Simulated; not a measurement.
The numbers below are computed, except where a source is named.
Q: Mean orbital radii <r> (bohr) of neutral seaborgium, [Rn] 5f14 6d4 7s2, of relativity; Dirac values are averaged over j with weights 2j + 1. Spin-unpolarised spherical Kohn-Sham, PBEsol, point nucleus unless stated (finite: rms radius 5.9666 fm), a radial shooting solver on a logarithmic mesh with Libxc functionals. A level marked "c x" has the speed of light scaled by that factor and shares open shells by 2j + 1; other Dirac levels either fill j = l - 1/2 first or share by 2j + 1.

shell       non-rel.
4p            0.3016
4d            0.2934
4f            0.2727
5s            0.6045
5p            0.6220
5d            0.6666
6s             1.332
5f            0.8160
6p             1.477
6d             2.158
7s             3.807
7p (empty)     5.126

Give the values at the level "Dirac, c x 10".

A: 
shell       Dirac, c x 10  change of magnitude (%)
4p                 0.3014                    -0.08
4d                 0.2934                    -0.02
4f                 0.2728                    +0.01
5s                 0.6036                    -0.14
5p                 0.6216                    -0.07
5d                 0.6666                    -0.01
6s                  1.330                    -0.16
5f                 0.8164                    +0.05
6p                  1.476                    -0.07
6d                  2.159                    +0.07
7s                  3.800                    -0.18
7p (empty)          5.124                    -0.03

Time and hardware: of two timed runs behind this, the shorter took 0.22 s of wall time and the longer 0.33 s, on one thread of Arm Neoverse N1. The hosts were shared, so the times are rough.
